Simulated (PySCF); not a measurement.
## $^{29}$Si chemical shifts

[PySCF 2.14: GFN2-xTB structure; PBE0/pcSseg-1 with gauge-including orbitals; non-relativistic; one computed conformer; in vacuum; rapidly exchanging positions averaged]

Shieldings were converted by a linear fit to measured shifts: $^{29}$Si: δ = 279.94 − 0.822σ (rms 8.9 ppm, 72 shifts, 25.8 ppm with the 6 outliers that the fit left out vs TMS, solution or neat liquid). A few per cent of atoms miss by over 2 rms, more outside the fitted compound classes.

(1) Give the $^{29}$Si shifts of `COC[SiH2][SiH2]Cl`, `Cc1pcpc([SiH3])p1`, `N#CC/C=N/[SiH3]`, `C[SiH2]/N=C/C#N`, `[SiH3]n1cccn1`.

(2) Match the shifts -36.9, -56.8, -64.9, -76.9 ppm to `C/C=N/[SiH2]C#N`, `[SiH3]c1c[nH]cn1`, `[SiH3]Oc1cccs1`, `[SiH3]Sc1ccco1`.

## Answers

(1) 
```tsv
compound	environment	δ (ppm)
[CH3:1][O:2][CH2:3][SiH2:4][SiH2:5][Cl:6]	Si5: silicon bonded to Cl, Si, 2 H	-33.8
[CH3:1][O:2][CH2:3][SiH2:4][SiH2:5][Cl:6]	Si4: silicon bonded to C, Si, 2 H	-64.7
Cc1pcpc([SiH3])p1	silicon bonded to C, 3 H	-58.0
N#CC/C=N/[SiH3]	silicon bonded to N, 3 H	-54.6
C[SiH2]/N=C/C#N	silicon bonded to C, N, 2 H	-33.0
[SiH3]n1cccn1	silicon bonded to N, 3 H	-48.8
```

(2) -36.9: [SiH3]Oc1cccs1 (silicon bonded to O, 3 H); -56.8: [SiH3]Sc1ccco1 (silicon bonded to S, 3 H); -64.9: C/C=N/[SiH2]C#N (silicon bonded to C, N, 2 H); -76.9: [SiH3]c1c[nH]cn1 (silicon bonded to C, 3 H).

Cost: 9 timed runs behind this (PBE0/pcSseg-1 NMR shielding; inputs of 12 to 15 atoms) took 19 to 40 s of wall time each (median 24 s), on one thread of Arm Neoverse N1 or Intel Xeon at 2.7 GHz (where recorded). Some hosts were shared with other jobs.
